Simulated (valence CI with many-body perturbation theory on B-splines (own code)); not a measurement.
**Hyperfine factors and g values of Og14+**

Calculated by configuration interaction combined with many-body perturbation theory (CI+MBPT): four valence electrons over a frozen Dirac-Fock core [Rn] 5f14, a basis of 9 s, 9 p, 10 d, 8 f, 5 g, 3 h, 1 i functions for each j, with the one-electron correlation potential Σ1, the two-electron term Σ2, the three-electron term Σ3, Breit, model QED; selected CI, second order for the rest (own B-spline code, finite nucleus).

No measured spectrum was set against this ion. As an estimate, terms of the open shell hold to 2 to 4 % of their energy, and close levels can change places. Core correlation moves these levels by up to 17000 cm⁻¹, and in measured spectra 5 to 20 % of such shifts remained as error; rates that hang on mixing are uncertain with them. The list stops below the first excitations out of the core. The start configuration was taken from a lighter ion of the sequence.

A/g_I is the dipole constant over the nuclear g factor μ/I (μ in nuclear magnetons, uniformly magnetised nucleus), B/Q the quadrupole constant per barn. Both hold the static response of the core; the bare values leave it out. Large factors of s and p1/2 electrons are usually good to 5 to 10 %; those of open d and f shells near neutrality can be off by tens of per cent, and small factors of p3/2, d and f electrons come from cancelling terms and can be off by a factor of two or in sign, in half-filled shells by more. B is blank for J = 1/2, where it vanishes, and for nearly pure S terms. Energies count from the lowest level. Levels with J = 0 are left out.

Levels are named by their leading jj configuration (3d3/2^4 stands for four electrons in 3d with j = 3/2), which in mixed levels can hold well under half, so a name can repeat and another be missing. Letters in brackets count levels of one name in rising energy.

| Level | E (cm⁻¹) | g | A/g_I (MHz) | A/g_I bare | B/Q (MHz/b) | B/Q bare |
| --- | --- | --- | --- | --- | --- | --- |
| (6d3/2^3 6d5/2) J=1 | 61989 | 1.500 | -5090 | -1420 | 1600 | 1190 |
| (6d3/2^3 6d5/2) J=4 | 78106 | 1.072 | 1450 | 5160 | -588 | -1940 |
| (6d3/2^3 6d5/2) J=2 | 79174 | 1.218 | -1120 | 3020 | 6700 | 5640 |
| (6d3/2^3 6d5/2) J=3 | 83635 | 1.130 | 166 | 4460 | 5340 | 4010 |
| (6d3/2^2 6d5/2^2) J=2 [a] | 135840 | 1.276 | -1120 | 586 | 3440 | 3280 |
| (6d3/2^2 6d5/2^2) J=4 [a] | 139820 | 1.152 | 203 | 3960 | -3170 | -3650 |
| (6d3/2^2 6d5/2^2) J=3 [a] | 140940 | 1.181 | -5.71 | 3010 | 1370 | 1140 |
| (6d3/2^2 6d5/2^2) J=5 | 147150 | 1.087 | 1530 | 4630 | 4750 | 3660 |
| (6d3/2^2 6d5/2^2) J=1 | 150210 | 1.095 | -476 | 4500 | 1240 | 863 |
| (6d3/2^2 6d5/2^2) J=6 | 151890 | 1.078 | 1470 | 4970 | 6120 | 4610 |
| (6d3/2^2 6d5/2^2) J=3 [b] | 155400 | 1.075 | 1430 | 5600 | 1090 | 860 |
| (6d3/2^2 6d5/2^2) J=2 [b] | 156980 | 1.094 | 1940 | 5360 | 3110 | 2570 |
| (6d3/2^2 6d5/2^2) J=4 [b] | 157260 | 1.036 | 2170 | 5240 | -1090 | -577 |
| (6d3/2^2 6d5/2^2) J=2 [c] | 172230 | 0.981 | 3310 | 7260 | -1250 | -1400 |
| (6d3/2^2 6d5/2^2) J=4 [c] | 177820 | 1.193 | -548 | 3370 | 10000 | 8620 |
| (6d3/2^2 6d5/2^2) J=2 [d] | 191130 | 1.130 | 486 | 4750 | -4130 | -3250 |
| (6d3/2 6d5/2^3) J=4 [a] | 214090 | 1.170 | 462 | 3240 | -6730 | -6260 |
| (6d3/2 6d5/2^3) J=3 [a] | 214690 | 1.202 | 178 | 2320 | 1280 | 1780 |
| (6d3/2 6d5/2^3) J=1 [a] | 220310 | 0.983 | 4040 | 4160 | 1820 | 1090 |
| (6d3/2 6d5/2^3) J=5 | 222970 | 1.145 | 760 | 4130 | -3870 | -3550 |
| (6d3/2 6d5/2^3) J=6 | 224790 | 1.087 | 1590 | 4570 | 8700 | 8080 |
| (6d3/2 6d5/2^3) J=2 [a] | 230190 | 1.055 | 1760 | 5300 | 4530 | 3190 |
| (6d3/2 6d5/2^3) J=3 [b] | 233650 | 1.091 | 1510 | 4650 | 2230 | 2940 |
| (6d3/2 6d5/2^3) J=1 [b] | 248670 | 1.420 | -4280 | 630 | -3860 | -2950 |
| (6d3/2 6d5/2^3) J=3 [c] | 249730 | 1.066 | 1940 | 5070 | 7570 | 6090 |
| (6d3/2 6d5/2^3) J=4 [b] | 251810 | 1.054 | 2420 | 5420 | 8120 | 7610 |
| (6d3/2 6d5/2^3) J=2 [b] | 254960 | 1.129 | 524 | 4130 | -10400 | -8730 |
| (6d3/2^3 7s) J=1 | 278900 | 0.323 | -175000 | -161000 | -3850 | -3550 |
| (6d3/2^3 7s) J=2 | 285910 | 1.101 | 177000 | 168000 | -7590 | -7040 |
| (6d5/2^4) J=4 | 299340 | 1.168 | 724 | 3430 | -6760 | -5260 |
| (6d5/2^4) J=2 | 309140 | 1.110 | 2360 | 3740 | 4610 | 3470 |
| (6d3/2^2 6d5/2 7s) J=3 [a] | 342790 | 1.229 | 97100 | 93000 | -3180 | -3460 |
| (6d3/2^2 6d5/2 7s) J=2 [a] | 344710 | 1.243 | 33900 | 34500 | 1310 | 780 |
| (6d3/2^2 6d5/2 7s) J=1 [a] | 350750 | 1.800 | 118000 | 112000 | 1960 | 1370 |
| (6d3/2^2 6d5/2 7s) J=4 [a] | 355180 | 1.143 | 47500 | 47500 | 5060 | 3510 |

Cost: the run behind this took 4.3 min on one thread of Arm Neoverse V2. The host was shared with other jobs.
